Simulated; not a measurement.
Reactions of C$_{3}$H$_{9}$BSi, SMILES `BC(=C)[SiH2]C`.

Isolated molecules relaxed with PBE0-D4/def2-TZVP; ΔE leaves out vibrations. CBS: MP2 limit from def2 TZ/QZ plus the TZ coupled-cluster correction, frozen cores. This one scheme is used for every species. Functionals use def2-TZVPP. B3LYP here is the variant with VWN-RPA as its local correlation; programs differ in this. For As, Ga, Ge outer-core shells are correlated without core-valence functions, which leaves a few kJ/mol of doubt a bond. Scalar relativity is left out up to krypton. One conformer a species, not always the lowest.

```tsv
reaction	B3LYP-D4 (eV)
`BC(=C)[SiH2]C` + `[CH3][AlH][OH]` → `[CH3][AlH][O][SiH2]C` + `BC=C`	-1.21
`BC(=C)[SiH2]C` + `[AsH3]` → `C[SiH2][AsH2]` + `BC=C`	-0.31
`BC(=C)[SiH2]C` + SiH₄ → `BC(=C)[SiH2][SiH3]` + CH₄	-0.10
`BC(=C)[SiH2]C` + `C[SiH](S)Cl` → `C[SiH2]S[SiH](C)Cl` + `BC=C`	-0.75
`BC(=C)[SiH2]C` + H₂O → `BC(=C)O` + `C[SiH3]`	0.48
`BC(=C)[SiH2]C` → `C=C([SiH3])BC`	-0.11
`BC(=C)[SiH2]C` + `[NH2][GeH3]` → `C[SiH2][NH][GeH3]` + `BC=C`	-0.63
`BC(=C)[SiH2]C` → `BC(=C)C[SiH3]`	0.37
`BC(=C)[SiH2]C` → `BC=C` + `C[SiH]`	2.37
`BC(=C)[SiH2]C` + `[F][GaH][Cl]` → `C[SiH2][Ga]([F])[Cl]` + `BC=C`	-0.38
```

Problem. Give the CCSD(T)/CBS values in the same order. (Best estimate.)

Solution. Computed: -1.18, -0.32, -0.07, -0.75, 0.64, -0.09, -0.63, 0.39, 2.44, -0.33 eV.

Largest T1 diagnostic: 0.013, for `[F][GaH][Cl]`.

Wall-clock times of runs on species here: PBE0-D4/def2-TZVP vibrational analysis (17 runs), 0.8 s to 6.5 min each. They ran on 2 to 4 threads of various AMD EPYC, Arm Neoverse and Intel Xeon processors (where recorded), plus one NVIDIA H100 GPU for one of the runs. Some shared hosts and GPUs; development build.
